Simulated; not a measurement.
A set of 12 reactions (substitution), with CCSD(T)/CBS values in kJ/mol:

| reaction | ΔE |
| --- | --- |
| `CCSC(C)C` + `[CH3][SnH]([OH])[OH]` → `C[O][SnH]([CH3])[OH]` + `CCSCC` | 67.9 |
| `CC#[C][GeH2][NH2]` + `N=S=O` → `CN=S=O` + `C#[C][GeH2][NH2]` | 38.5 |
| `[CH3][AlH][SH]` + `BN[SiH2]Cl` → `BN(C)[SiH2]Cl` + `[AlH2][SH]` | 78.3 |
| `C=[CH][Ga]([Cl])[Cl]` + `[SiH3]CS` → `C=CSC[SiH3]` + `[Cl][GaH][Cl]` | 40.5 |
| `C[SiH2]C(C)=S` + H₂S → `C[SiH2]C(=S)S` + CH₄ | -27.0 |
| `FCOCS` + NH₃ → `NCOCF` + H₂S | -4.5 |
| `C/C=C(\F)CS` + `CBBO` → `CBBOC` + `C=C(F)CS` | 59.3 |
| `C=CCOCF` + `N=CO` → `N=COCF` + `C=CCO` | 40.2 |
| `[CH3][Al]([NH2])[Cl]` + `OB(Cl)Cl` → `COB(Cl)Cl` + `[NH2][AlH][Cl]` | 98.4 |
| `[CH3][Al]([CH3])[C]#N` + `S[Si]S` → `CS[Si]S` + `[CH3][AlH][C]#N` | 58.1 |
| `CB(O)CN` + H₂S → `NCS` + `CBO` | 45.7 |
| `FC(Cl)(Br)I` + H–F → `FC(F)(Br)I` + HCl | -11.6 |

Gas-phase electronic energies from the program, PBE0-D4/def2-TZVP geometries. CBS: MP2 limit from def2 TZ/QZ plus the TZ coupled-cluster correction, frozen cores. This one scheme is used for every species. DFT in def2-TZVPP. B3LYP here is the variant with VWN-RPA as its local correlation; programs differ in this. Elements past krypton have def2 core potentials. For Br, Ga, Ge, I, Sn outer-core shells are correlated without core-valence functions, which leaves a few kJ/mol of doubt a bond. Scalar relativity is left out up to krypton. One conformer a species, not always the lowest.

(1) Give the mean, mean absolute and largest difference (level minus CCSD(T)/CBS, kJ/mol) for: PBE-D4, r2SCAN-D4, B3LYP-D4, B2PLYP, r2SCAN, B3LYP, MP2/def2-TZVPP, SCS-MP2/def2-TZVPP, CCSD/def2-TZVPP, CCSD(T)/def2-TZVPP, MP2/def2-QZVPP, SCS-MP2/def2-QZVPP, HF/CBS(def2), MP2/CBS(def2). (Best estimate.)

The largest T1 diagnostic in the set is 0.020, for `N=S=O` (customary mark 0.02).

CCSD(T)/CBS is a level of theory with its own doubt, and the functionals carry their triple-zeta basis error, so these figures describe this set and don't rank the functionals.

Results:

(1) The program gave:
```tsv
level	mean	mean absolute	largest
PBE-D4	-4.7	5.3	-16.5
r2SCAN-D4	-3.6	5.9	-20.1
B3LYP-D4	-5.2	5.4	-14.1
B2PLYP	-3.4	4.2	-13.8
r2SCAN	-3.7	6.0	-21.0
B3LYP	-5.2	6.7	-22.3
MP2/def2-TZVPP	0.9	2.4	-7.1
SCS-MP2/def2-TZVPP	-1.8	1.8	-4.2
CCSD/def2-TZVPP	-1.0	4.0	-14.3
CCSD(T)/def2-TZVPP	-1.4	2.5	-10.2
MP2/def2-QZVPP	1.7	3.7	9.9
SCS-MP2/def2-QZVPP	-1.0	1.5	-3.9
HF/CBS(def2)	-5.9	9.8	-35.0
MP2/CBS(def2)	2.4	4.8	14.1
```

Wall times of runs on species here (2 to 18 atoms): PBE-D4/def2-TZVPP single point (46 runs), 0.2 to 39 s each on 2 to 4 threads, plus one NVIDIA H100 GPU for 3 of the runs; r2SCAN-D4/def2-TZVPP single point (46 runs), 0.45 to 29 s each on 2 to 4 threads, plus one NVIDIA H100 GPU for 3 of the runs; MP2/def2-QZVPP single point (32 runs), 4.4 to 38 s each on 2 to 4 threads, plus one NVIDIA H100 GPU for 3 of the runs; PBE0-D4/def2-TZVP vibrational analysis (36 runs), 1.2 s to 3.5 min each on 2 to 4 threads. They ran on various AMD EPYC, Arm Neoverse and Intel Xeon processors (where recorded). Some hosts and some GPUs were shared with other jobs. The program was a development build.
